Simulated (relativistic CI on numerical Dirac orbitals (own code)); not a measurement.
## Electric-dipole lines of At LXVIII

Calculated at this level of theory: Dirac-Coulomb-Breit CI, orbitals from a KLI potential per configuration, model QED, unscaled Slater integrals (own radial code, finite nucleus).

Configurations in the expansion (outside the closed core [Ne]): 3s2 3p6, 3s2 3p5 3d, 3s 3p6 3d, 3s2 3p5 4s, 3s2 3p5 4p, 3s2 3p5 4d, 3s2 3p5 4f, 3s 3p6 4s, 3p6 3d2, 3p5 3d3, 3p5 3d2 4s, 3p5 3d2 4p, 3p5 3d2 4d, 3p5 3d2 4f, 3p6 3d 4s, 3p5 3d 4s2, 3p5 3d 4s 4p, 3p5 3d 4s 4d, 3p5 3d 4s 4f. Double excitations out of closed p, d and f shells are left out; levels of such configurations are missing from the list, as are those of other unlisted configurations, and high levels can miss mixing partners.

```csv
λ vac (Å),Lower,Upper,A (s⁻¹),log gf,S velocity/length
2.7495,3s2 3p6 1S_0 [1],3s2 3p5 4d 3D°_1 [170],1.74e+14,-0.23,0.96
3.1942,3s2 3p6 1S_0 [1],3s2 3p5 4d 1P°_1 [145],3.78e+14,0.24,0.96
3.3510,3s2 3p5 3d 3F°_2 [10],3s2 3p5 4f 3G_3 [173],3.57e+14,0.62,0.98
3.3513,3s2 3p5 3d 3P°_0 [2],3s2 3p5 4f 3D_1 [153],1.82e+14,-0.04,0.96
3.3547,3s2 3p5 3d 3F°_3 [4],3s2 3p5 4f 3F_3 [156],7.22e+13,-0.07,0.98
3.3564,3s2 3p5 3d 3P°_1 [3],3s2 3p5 4f 3D_2 [155],2.15e+14,0.26,0.97
3.3596,3s2 3p5 3d 3D°_2 [5],3s2 3p5 4f 3F_3 [156],2.82e+14,0.52,0.98
3.3603,3s2 3p5 3d 3F°_3 [4],3s2 3p5 4f 3G_4 [154],3.54e+14,0.73,0.98
3.3643,3s2 3p5 3d 3D°_2 [5],3s2 3p5 4f 3D_2 [155],1.20e+14,0.01,0.97
3.3646,3s2 3p5 3d 3P°_1 [3],3s2 3p5 4f 3D_1 [153],1.77e+14,-0.05,0.96
3.3830,3s2 3p5 3d 3D°_1 [11],3s2 3p5 4f 3F_2 [174],3.12e+14,0.43,0.99
3.4631,3s2 3p5 3d 3F°_4 [6],3s2 3p5 4f 3F_4 [161],3.84e+13,-0.21,0.97
3.4707,3s2 3p5 3d 3P°_2 [12],3s2 3p5 4f 3D_3 [175],3.52e+14,0.65,0.97
3.4746,3s2 3p5 3d 3F°_3 [13],3s2 3p5 4f 3G_4 [176],3.65e+14,0.77,0.98
3.4750,3s2 3p5 3d 3F°_4 [6],3s2 3p5 4f 3G_5 [159],3.66e+14,0.86,0.98
3.4754,3s2 3p5 3d 1D°_2 [7],3s2 3p5 4f 1F_3 [160],3.05e+14,0.59,0.98
3.4827,3s2 3p5 3d 3D°_3 [8],3s2 3p5 4f 3F_4 [161],3.26e+14,0.73,0.98
3.4884,3s2 3p5 3d 3D°_3 [8],3s2 3p5 4f 1F_3 [160],6.20e+13,-0.10,0.97
3.5125,3s2 3p5 3d 1P°_1 [9],3s2 3p5 4f 1D_2 [162],2.91e+14,0.43,1.01
3.7321,3s2 3p6 1S_0 [1],3s2 3p5 4s 1P°_1 [97],5.93e+13,-0.43,0.97
3.7622,3p6 3d2 3F_2 [18],3p5 3d2 4s 3G°_3 [188],5.93e+13,-0.06,0.96
11.949,3p6 3d2 3F_2 [18],3p5 3d3 3D°_1 [104],1.39e+13,-0.05,0.90
12.094,3p6 3d2 1G_4 [22],3p5 3d3 1F°_3 [119],1.05e+13,0.21,0.96
12.137,3s2 3p6 1S_0 [1],3s2 3p5 3d 3D°_1 [11],1.10e+13,-0.14,0.85
12.156,3p6 3d2 3F_3 [20],3p5 3d3 3D°_2 [113],1.05e+13,0.06,0.94
12.202,3p6 3d2 1G_4 [22],3p5 3d3 1G°_4 [116],1.25e+13,0.40,0.89
12.219,3p6 3d2 3F_4 [26],3p5 3d3 3D°_3 [138],6.95e+12,0.04,0.93
12.228,3p6 3d2 3P_2 [21],3p5 3d3 3F°_3 [115],6.01e+12,-0.03,0.96
12.275,3p6 3d2 3F_4 [26],3p5 3d3 3F°_4 [137],9.30e+12,0.28,0.91
12.279,3p6 3d2 3F_4 [26],3p5 3d3 3G°_5 [136],8.92e+12,0.35,0.98
12.483,3p6 3d2 3F_2 [18],3p5 3d3 3F°_2 [103],7.62e+12,-0.05,0.96
12.805,3s2 3p5 3d 1D°_2 [7],3s 3p6 3d 1D_2 [17],5.94e+12,-0.14,0.91
12.939,3s2 3p5 3d 3F°_3 [4],3s 3p6 3d 3D_2 [15],1.07e+13,0.13,0.93
12.940,3s2 3p5 3d 3F°_4 [6],3s 3p6 3d 3D_3 [16],9.83e+12,0.24,0.93
12.984,3s2 3p5 3d 3D°_3 [8],3s 3p6 3d 1D_2 [17],4.71e+12,-0.23,0.93
13.010,3s2 3p5 3d 3P°_1 [3],3s 3p6 3d 3D_1 [14],6.04e+12,-0.34,0.90
13.012,3s2 3p5 3d 3D°_2 [5],3s 3p6 3d 3D_2 [15],3.65e+12,-0.33,0.92
13.130,3s2 3p5 3d 3D°_2 [5],3s 3p6 3d 3D_1 [14],6.17e+12,-0.32,0.93
13.219,3s2 3p5 3d 3D°_3 [8],3s 3p6 3d 3D_3 [16],3.93e+12,-0.14,0.95
13.487,3s2 3p5 3d 1P°_1 [9],3s 3p6 3d 1D_2 [17],3.88e+12,-0.28,0.99
24.759,3p6 3d2 1G_4 [22],3p5 3d3 1F°_3 [86],1.80e+12,0.06,0.95
24.780,3p6 3d2 3F_4 [26],3p5 3d3 3D°_3 [98],1.87e+12,0.08,0.91
24.857,3s2 3p6 1S_0 [1],3s2 3p5 3d 1P°_1 [9],1.85e+12,-0.29,0.73
25.277,3p6 3d2 1G_4 [22],3p5 3d3 1G°_4 [82],1.80e+12,0.19,0.81
25.598,3p6 3d2 3F_4 [26],3p5 3d3 3F°_4 [94],1.62e+12,0.16,0.85
```

Terms are leading LS components. Brackets give the number of a level in order of energy, since labels repeat. The list gives strong lines, with weight on those to low levels, among the lowest 200 of 1944 levels, so that lines to higher ones, which can be the strongest, are missing. Levels whose partners in the same complex of configurations lie outside the list can be far off, and so can their lines. Rates are taken at the computed energies, electric ones in the length gauge. A velocity-to-length ratio far from 1 marks an uncertain rate.

At this charge energies of transitions that change n are usually good to better than 1 %, and those within a shell (Δn = 0) to a few per cent.

Question: From the table, what is the radiative lifetime of 3s 3p6 3d 1D_2?

Answer: The listed rates from this level add up to about 1.45e+13 s⁻¹, 98 % of its decay; with all channels τ = 6.72e-14 s.

LS names give the leading component of a level, which can be under half, so a name can repeat, a term be missing and a line seem to break the LS rules.

Run time: the calculation behind this took 1.6 s of wall time on one thread of Arm Neoverse V1. The host was shared with other jobs.
